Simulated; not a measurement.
All-electron atom: K4+ in [Ne] 3s2 3p3.

Calculated with a radial shooting solver on a logarithmic mesh with Libxc functionals: Dirac Kohn-Sham, PBE, spin-unpolarised, spherical densities, finite nucleus; open shells are shared between the two j in proportion to 2j + 1; Fermi nuclear charge, rms radius 3.4349 fm.

Energy parts (eV):
total: -16237.509
kinetic: 16353.884
electron-nucleus: -37755.720
Hartree: 6022.885
exchange-correlation: -858.558

Orbitals (lengths in bohr, moments of r in powers of bohr; r(90%) holds 90 % of the orbital's charge):
orbital  occ.  eigenvalue (eV)  <1/r>  r(90%)      <r^4>
1s1/2       2        -3587.975  18.72   0.145  0.0002012
2s1/2       2        -416.8207  3.815   0.602    0.05579
2p1/2       2        -345.8007  3.737   0.574    0.04694
2p3/2       4        -342.8880  3.702   0.578    0.04807
3s1/2       2         -89.5215  1.196    1.73      3.789
3p1/2       1         -71.6833  1.100    1.87      5.112
3p3/2       2         -71.3227  1.094    1.88      5.195

The highest occupied level is 3p3/2 at -71.323 eV. The density falls to 0.001 e/bohr^3 at r = 2.72 bohr. The electron density at the nucleus is 5202 e/bohr^3.

Time and hardware: the calculation behind this took 0.08 s on one thread (processor not recorded).
